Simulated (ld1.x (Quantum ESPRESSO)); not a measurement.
# ruthenium (Ru) PAW: all-electron and pseudo phase curves

ld1.x (Quantum ESPRESSO) 7.5 input, shortened:

```
&input
   title='Ru', zed=44., rel=2, dft='PBE', iswitch=3,
   config='[Kr] 4d6 5s0 5p0', rel_dist='average'
 /
 &inputp
   pseudotype=3, lpaw=.true., tm=.true., lloc=-1, rcloc=1.60,
   nlcc=.true., new_core_ps=.true., rcore=1.55,
   which_augfun='PSQ', rmatch_augfun_nc=.true.
 /
6
5S  1  0   0.00   0.00  1.60  2.10  0.0
5S  1  0   0.00   0.90  1.60  2.10  0.0
4P  2  1   6.00   0.00  1.90  2.10  0.0
5P  3  1   0.00   0.00  1.90  2.10  0.0
4D  3  2   6.00   0.00  1.65  2.15  0.0
4D  3  2   0.00  -1.25  1.65  2.15  0.0
 &test
   configts(1)='4p6 4d6 5s0 5p0'
 /
```

Open shells are filled in proportion to 2j + 1 (rel_dist='average').

The phase is arctan(r·u′/u) with u = r·R(r), unwrapped; energies in Ry, scanned from -7 to 5 Ry. A pole is an energy at which the radial function vanishes at the test radius. The pseudo phase is shifted by a multiple of π to meet the all-electron one at the reference energy, and phase errors are pseudo minus all-electron; the curves can meet again beyond the range given. Levels narrower than the energy grid can be missing from the lists of poles.

Q: For each channel, where are the poles, and over which energies does the pseudopotential scatter like the atom?

A:

```json
{"channel": "s", "radius (bohr)": "2.36", "reference energy (Ry)": "-1.40", "poles, all-electron": "2.18", "poles, pseudo": "2.09", "unbroken range about the reference energy with phases within 0.05 rad": "-6.7 to 4.8", "phase error 1 Ry above the reference energy (rad)": "-0.004"}
{"channel": "p1/2", "radius (bohr)": "2.36", "reference energy (Ry)": "-1.01", "poles, all-electron": "-4.94, 3.48", "poles, pseudo": "-4.94, 2.85", "unbroken range about the reference energy with phases within 0.05 rad": "below 3.2", "phase error 1 Ry above the reference energy (rad)": "-0.017"}
{"channel": "p3/2", "radius (bohr)": "2.36", "reference energy (Ry)": "-0.98", "poles, all-electron": "-4.67, 3.72", "poles, pseudo": "-4.62, 3.08", "unbroken range about the reference energy with phases within 0.05 rad": "-4.3 to -0.1", "phase error 1 Ry above the reference energy (rad)": "-0.055"}
{"channel": "d3/2", "radius (bohr)": "2.36", "reference energy (Ry)": "-1.79", "poles, all-electron": "-1.28", "poles, pseudo": "-1.28", "unbroken range about the reference energy with phases within 0.05 rad": "the whole range", "phase error 1 Ry above the reference energy (rad)": "-0.000"}
{"channel": "d5/2", "radius (bohr)": "2.36", "reference energy (Ry)": "-1.76", "poles, all-electron": "-1.24", "poles, pseudo": "-1.24", "unbroken range about the reference energy with phases within 0.05 rad": "the whole range", "phase error 1 Ry above the reference energy (rad)": "+0.000"}
```

The ghost test of this file was not conclusive.

Phases in the d3/2 channel:

```tsv
E (Ry)	all-electron	pseudo
-7.00	1.392	1.392
-6.74	1.387	1.387
-6.48	1.383	1.383
-6.22	1.377	1.377
-5.96	1.372	1.372
-5.70	1.365	1.365
-5.44	1.358	1.358
-5.18	1.350	1.351
-4.92	1.341	1.341
-4.66	1.331	1.331
-4.40	1.319	1.319
-4.14	1.305	1.305
-3.88	1.288	1.288
-3.62	1.266	1.266
-3.36	1.238	1.238
-3.10	1.198	1.198
-2.84	1.138	1.138
-2.58	1.030	1.030
-2.32	0.784	0.784
-2.06	-0.010	-0.010
-1.80	-1.078	-1.078
-1.54	-1.431	-1.431
-1.28	-1.573	-1.573
-1.02	-1.653	-1.653
-0.76	-1.709	-1.709
-0.50	-1.756	-1.756
-0.24	-1.799	-1.799
0.02	-1.843	-1.843
0.28	-1.893	-1.893
0.54	-1.953	-1.953
0.80	-2.030	-2.030
1.06	-2.136	-2.136
1.32	-2.292	-2.291
1.58	-2.536	-2.534
1.84	-2.913	-2.909
2.10	-3.388	-3.381
2.36	-3.796	-3.791
2.62	-4.067	-4.062
2.88	-4.237	-4.234
3.14	-4.349	-4.347
3.40	-4.428	-4.426
3.66	-4.485	-4.483
3.92	-4.529	-4.528
4.18	-4.565	-4.563
4.44	-4.594	-4.592
4.70	-4.618	-4.617
4.96	-4.639	-4.638
```

Timing: the run behind this took 1.4 s of wall time on one thread (processor not recorded).
